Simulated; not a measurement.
Species: the gold ion Au4+. Configuration: [Xe] 4f14 5d7. Method: Dirac Kohn-Sham, BLYP, spin-unpolarised, spherical densities, finite nucleus; open shells are shared between the two j in proportion to 2j + 1; Fermi nuclear charge, rms radius 5.4371 fm; computed with a radial shooting solver on a logarithmic mesh with Libxc functionals.

Spin-orbit splittings of the eigenvalues, e(l+1/2) - e(l-1/2), with zeta = 2 splitting/(2l+1) and mean radii in bohr:

2p: occ. 6; splitting (eV) 1836; zeta (eV) 1224; <r> j=l-1/2 0.05798; <r> j=l+1/2 0.06653
3p: occ. 6; splitting (eV) 405.1; zeta (eV) 270.1; <r> j=l-1/2 0.1736; <r> j=l+1/2 0.1893
3d: occ. 10; splitting (eV) 87.09; zeta (eV) 34.84; <r> j=l-1/2 0.1648; <r> j=l+1/2 0.1696
4p: occ. 6; splitting (eV) 97.21; zeta (eV) 64.80; <r> j=l-1/2 0.4093; <r> j=l+1/2 0.4434
4d: occ. 10; splitting (eV) 18.11; zeta (eV) 7.242; <r> j=l-1/2 0.4519; <r> j=l+1/2 0.4630
4f: occ. 14; splitting (eV) 3.819; zeta (eV) 1.091; <r> j=l-1/2 0.4944; <r> j=l+1/2 0.5013
5p: occ. 6; splitting (eV) 17.07; zeta (eV) 11.38; <r> j=l-1/2 0.9908; <r> j=l+1/2 1.081
5d: occ. 7; splitting (eV) 1.993; zeta (eV) 0.7973; <r> j=l-1/2 1.365; <r> j=l+1/2 1.404

Run time: the calculation behind this needed 0.15 s of wall time on one thread (processor not recorded).
